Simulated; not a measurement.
Task: Lv23+, 93 electrons, occupied as [Hg] 5f(5/2: 6, 7/2: 6) 6p(1/2: 1, 3/2: 0) (not the ground configuration). Method: Dirac Kohn-Sham, relativistic LDA (MacDonald-Vosko exchange, VWN5 correlation), spin-unpolarised, spherical densities, finite nucleus; Fermi nuclear charge, rms radius 6.12 fm (estimated from 0.836 A^(1/3) + 0.57 fm); computed with a radial shooting solver on a logarithmic mesh with Libxc functionals. Some entries of the table are withheld. Estimate them.

orbital,occ.,eigenvalue (hartree),<r> (bohr)
1s1/2,2,-7699.019,0.009219
2s1/2,2,-1608.134,0.03774
2p1/2,2,(1),0.02890
2p3/2,4,(2),0.04296
3s1/2,2,-448.9405,0.1006
3p1/2,2,-430.8039,0.09247
3p3/2,4,-313.9511,0.1175
3d3/2,4,(3),0.09984
3d5/2,6,(4),0.1065
4s1/2,2,-143.9323,0.2156
4p1/2,2,-134.7766,0.2104
4p3/2,4,-100.9555,0.2556
4d3/2,4,(5),0.2462
4d5/2,6,(6),0.2579
4f5/2,6,-62.35917,0.2363
4f7/2,8,-60.77361,0.2417
5s1/2,2,-52.03860,0.4213
5p1/2,2,-47.80269,0.4255
5p3/2,4,-37.60649,0.5087
5d3/2,4,-31.34448,0.5286
5d5/2,6,-29.88643,0.5510
6s1/2,2,-23.56061,0.7882
5f5/2,6,-22.24890,0.5944
5f7/2,6,-21.88885,0.6053
6p1/2,1,-21.77060,0.8141
6p3/2,0,-18.61059,0.9434

Result: 
(1) 2p1/2 eigenvalue (hartree): -1572.995
(2) 2p3/2 eigenvalue (hartree): -1093.935
(3) 3d3/2 eigenvalue (hartree): -284.7618
(4) 3d5/2 eigenvalue (hartree): -265.5826
(5) 4d3/2 eigenvalue (hartree): -86.56966
(6) 4d5/2 eigenvalue (hartree): -81.28332

Timing: the calculation behind this needed 0.24 s of wall time on one thread (processor not recorded).
